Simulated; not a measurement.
Q: All-electron atom: Cm17+ in [Xe] 4f14 5d10 6s1. Calculated with a radial shooting solver on a logarithmic mesh with Libxc functionals: Dirac Kohn-Sham, LB94 model potential, spin-unpolarised, spherical densities, finite nucleus; Fermi nuclear charge, rms radius 5.8153 fm. Some entries of the table are withheld. Estimate them.

orbital  occ.  eigenvalue (hartree)  <1/r> (bohr^-1)
1s1/2       2             -4744.009            132.5
2s1/2       2             -911.8239            33.86
2p1/2       2             -882.7886            33.93
2p3/2       4             -707.3839            23.99
3s1/2       2             -243.1501            12.26
3p1/2       2             -229.4992            12.20
3p3/2       4             -188.6569            9.563
3d3/2       4             -166.7150            9.470
3d5/2       6             -158.6274            8.963
4s1/2       2             -72.81498              (1)
4p1/2       2             -66.51984            5.160
4p3/2       4             -55.66656            4.253
4d3/2       4             -45.54473            4.086
4d5/2       6             -43.56987            3.907
4f5/2       6             -30.28295              (2)
4f7/2       8             -29.74315              (3)
5s1/2       2             -25.87851            2.416
5p1/2       2             -23.30285            2.316
5p3/2       4             -20.42410            1.974
5d3/2       4             -16.53340            1.793
5d5/2       6             -16.07243            1.729
6s1/2       1             -12.61119            1.239

A: 
(1) 4s1/2 <1/r> (bohr^-1): 5.255
(2) 4f5/2 <1/r> (bohr^-1): 3.671
(3) 4f7/2 <1/r> (bohr^-1): 3.604

Timing: the run behind this took 0.2 s on one thread (processor not recorded).
